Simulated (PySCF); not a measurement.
SMILES C[SiH](C)[Ge]([Cl])([Cl])[Cl] (C₂H₇Cl₃GeSi) (PBE0/def2-SVP optimised geometry):

```
14

Si     0.149    -0.101     0.000
C     -0.547    -1.205    -1.345
C     -0.546     1.640     0.000
Ge    -0.496    -1.087     2.080
Cl     0.191    -3.122     2.319
Cl    -2.659    -1.152     2.206
Cl     0.183     0.016     3.809
H      1.643    -0.101     0.000
H     -0.297    -0.805    -2.341
H     -1.643    -1.270    -1.262
H     -0.135    -2.223    -1.268
H     -0.142     2.223     0.841
H     -1.643     1.617     0.091
H     -0.286     2.158    -0.936
```

Level of theory: PBE0/def2-TZVP (PySCF).

**Question.** What are the frontier orbital energies and the dipole moment?

**Answer.** HOMO-2 -9.14 eV, HOMO-1 -8.93 eV, HOMO -8.23 eV, LUMO -1.18 eV, LUMO+1 -0.50 eV; dipole moment 4.24 D.

On the same geometry PBE/def2-TZVP (PySCF 2.14.0) gives HOMO-2 -7.71 eV, HOMO-1 -7.49 eV, HOMO -7.05 eV, LUMO -2.11 eV, LUMO+1 -1.30 eV; dipole moment 4.16 D.

Meta-Löwdin charges at PBE0/def2-TZVP: Si1 0.60, C2 -0.59, C3 -0.59, Ge4 0.71, Cl5 -0.29, Cl6 -0.30, Cl7 -0.29, H8 -0.08, H9 0.14, H10 0.14, H11 0.14, H12 0.14, H13 0.14, H14 0.14.
